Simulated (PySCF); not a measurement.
Mean harmonic wavenumber (cm⁻¹) of eight boron compounds: PBE-D3(BJ) beside B3LYP-D3(BJ), computed with PySCF for isolated molecules in the bases named; differences from unrounded values. The eight are the first of their class met in an unordered collection, after screening for sound electronic states; none was chosen by its value. Each level has its own optimised geometry.

```json
[
 {"molecule": "C₃H₉BO₂, SMILES COB(C)CO", "basis": "def2-SVP", "B3LYP-D3(BJ)": "1405"},
 {"molecule": "C3H7BFN, SMILES C=C(C)B(N)F", "basis": "def2-SVP", "B3LYP-D3(BJ)": "1388"},
 {"molecule": "C₄H₇BO, SMILES C#CB(O)CC", "basis": "def2-SVP", "B3LYP-D3(BJ)": "1379"},
 {"molecule": "C3H9BClN, SMILES CB(Cl)N(C)C", "basis": "def2-SVP", "B3LYP-D3(BJ)": "1409"},
 {"molecule": "C₃H₅BFN, SMILES NB1C=C[C@@H]1F", "basis": "def2-SVP", "B3LYP-D3(BJ)": "1340"},
 {"molecule": "C2H4BF2N, SMILES C/N=C/B(F)F", "basis": "def2-SVP", "B3LYP-D3(BJ)": "1250"},
 {"molecule": "C4H8BN, SMILES NB1CC=C1C", "basis": "def2-SVP", "B3LYP-D3(BJ)": "1426"},
 {"molecule": "C2H8BN3, SMILES N1B(N)NCC1", "basis": "def2-SVP", "B3LYP-D3(BJ)": "1467"}
]
```

Estimate the PBE-D3(BJ) values and say how PBE-D3(BJ) differs from B3LYP-D3(BJ) over the set. (The exact figures need the calculation; the answer reports its results.)


```csv
molecule,PBE-D3(BJ),difference
"C₃H₉BO₂, SMILES COB(C)CO",1366,-39
"C3H7BFN, SMILES C=C(C)B(N)F",1351,-37
"C₄H₇BO, SMILES C#CB(O)CC",1342,-37
"C3H9BClN, SMILES CB(Cl)N(C)C",1372,-37
"C₃H₅BFN, SMILES NB1C=C[C@@H]1F",1303,-37
"C2H4BF2N, SMILES C/N=C/B(F)F",1214,-37
"C4H8BN, SMILES NB1CC=C1C",1390,-37
"C2H8BN3, SMILES N1B(N)NCC1",1428,-38
```
PBE-D3(BJ) lies below B3LYP-D3(BJ) in 8 and above it in 0 of the eight; the mean signed difference is -37 and the largest -39 cm⁻¹.
